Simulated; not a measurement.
Cf+, 97 electrons, occupied as [Xe] 4f14 5d10 5f10 6s1.5 6p6 7s1 7p0.5 (fractional occupations, a model configuration). All-electron calculation, non-relativistic Kohn-Sham, TPSS, spin-polarised, spherical densities, point nucleus; open shells are filled with parallel spins first (spin-orbit coupling, left out, can overturn this in heavy ions); meta-GGA in the generalised Kohn-Sham scheme; relativity is left out, which matters for an element this heavy. Program: a radial shooting solver on a logarithmic mesh with Libxc functionals.

Radial electron density D(r) = 4 pi r^2 rho(r):

r (bohr)  D(r) (e/bohr)  spin D(r)
0.001159          9.157   0.000825
0.001371          12.29    0.00111
0.001609          16.16    0.00145
0.001888          21.07    0.00188
0.002233          27.55    0.00245
0.002621          35.18    0.00311
0.0031            44.83    0.00393
0.003638          55.59    0.00482
0.004304          68.34    0.00581
0.00505           81.43    0.00675
0.005927          94.72    0.00756
0.007011          107.7    0.00810
0.008228          118.0    0.00812
0.009733          125.1    0.00745
0.01142           127.6    0.00609
0.01351           126.0    0.00405
0.01586           122.2    0.00205
0.01861           119.0   0.000856
0.02201           120.5    0.00163
0.02583           129.5    0.00512
0.03055           146.7     0.0113
0.03585           166.0     0.0176
0.04241           181.2     0.0209
0.04977           184.1     0.0192
0.05841           175.4     0.0174
0.0691            162.8     0.0324
0.08108           159.7     0.0876
0.09592           169.8      0.213
0.1126            181.1      0.404
0.1332            176.3      0.663
0.1563            152.6      0.934
0.1834            128.9       1.17
0.2169            125.3       1.26
0.2545            136.3       1.05
0.3011            134.2      0.512
0.3534            105.9     0.0380
0.418             67.88      0.143
0.4905            48.50       1.08
0.5756            47.34       2.51
0.6809            48.38       3.84
0.7991            41.05       4.49
0.9453            28.75       4.43
1.109             19.51       3.89
1.312             13.95       2.96
1.54              10.42       1.92
1.807             7.137       1.02
2.138             4.065      0.448
2.509             2.035      0.286
2.968            0.9817      0.348
3.482            0.6430      0.453
4.119            0.5082      0.468
4.834            0.3716      0.365
5.673            0.2093      0.209
6.711           0.08701     0.0870
7.875           0.02937     0.0294
9.316          0.006799    0.00680
10.93          0.001166    0.00117
12.93         0.0001183   0.000118

D(r) has 5 maxima, at r = 0.0116, 0.0474, 0.118, 0.274, 0.649 bohr, and minima at 0.0195, 0.0779, 0.203, 0.536 bohr, inside which lie 1.90, 11.42, 31.13, 62.20 electrons.

Run time: the run behind this needed 0.17 s of wall time on one thread (processor not recorded).
